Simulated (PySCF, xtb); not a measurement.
B(Me)2(OH)(NH3) (C2H10BNO), SMILES CB(C)O.N (of its parts, which are bonded in the computed structure), neutral, multiplicity 1. Other conformers were not sampled.

Harmonic wavenumbers (cm⁻¹) from GFN2-xTB run with xtb at its own minimum, in rising order: 86, 144, 161, 223, 240, 278, 303, 350, 382, 437, 596, 609, 702, 813, 854, 869, 933, 960, 1128, 1140, 1182, 1396, 1406, 1492, 1501, 1515, 1525, 1528, 1533, 2981, 3013, 3022, 3027, 3038, 3051, 3436, 3469, 3480, 3653.

Question: What does PBE-D3(BJ)/def2-SVP (PySCF) give at its own minimum? (Estimate from the structure and the level; the computed values follow.)

Answer: 156, 191, 207, 231, 251, 299, 312, 350, 388, 449, 657, 664, 751, 755, 807, 835, 922, 955, 1153, 1177, 1189, 1272, 1277, 1388, 1399, 1404, 1411, 1556, 1566, 2926, 2940, 3004, 3016, 3033, 3041, 3359, 3491, 3499, 3758. Paired by order, the mean absolute difference is 45 cm⁻¹ and the zero-point energies are 80.7 and 80.1 kcal/mol.
